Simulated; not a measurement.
Valence configurations of the americium ion Am+ (all share [Rn]). Calculated with a radial shooting solver on a logarithmic mesh with Libxc functionals: scalar-relativistic Kohn-Sham, BLYP, spin-unpolarised, spherical densities, finite nucleus; Fermi nuclear charge, rms radius 5.9048 fm. Energies are relative to 5f7 7s1; eigenvalues in eV.

| valence | E (eV) | e(5f) | e(6d) | e(7p) | e(7s) |
|---|---|---|---|---|---|
| 5f7 7s1 | 0.000 | -8.630 | - | - | -9.071 |
| 5f6.5 7s1.5 | 0.220 | -10.938 | - | - | -9.676 |
| 5f7.5 7s0.5 | 0.577 | -6.583 | - | - | -8.491 |
| 5f7 6d0.5 7s0.5 | 1.205 | -8.125 | -6.383 | - | -8.838 |
| 5f6 7s2 | 1.343 | -13.444 | - | - | -10.290 |
| 5f8 | 1.822 | -4.877 | - | - | - |
| 5f6 6d1 7s1 | 3.149 | -12.124 | -7.795 | - | -9.732 |
| 5f7 7p1 | 4.068 | -10.095 | - | -5.824 | - |
| 5f5 6d2 7s1 | 8.853 | -15.867 | -8.860 | - | -10.298 |
| 5f5 6d2 7p1 | 13.537 | -17.284 | -9.991 | -6.385 | - |

NIST lists [Rn] 5f7 7s1 as the ground configuration; this level of theory agrees among the configurations tried. The energies are those of spherical spin-averaged densities, not of single terms.

Cost: 10 timed runs behind this took 0.14 to 0.16 s of wall time each (median 0.15 s), on one thread (processor not recorded).
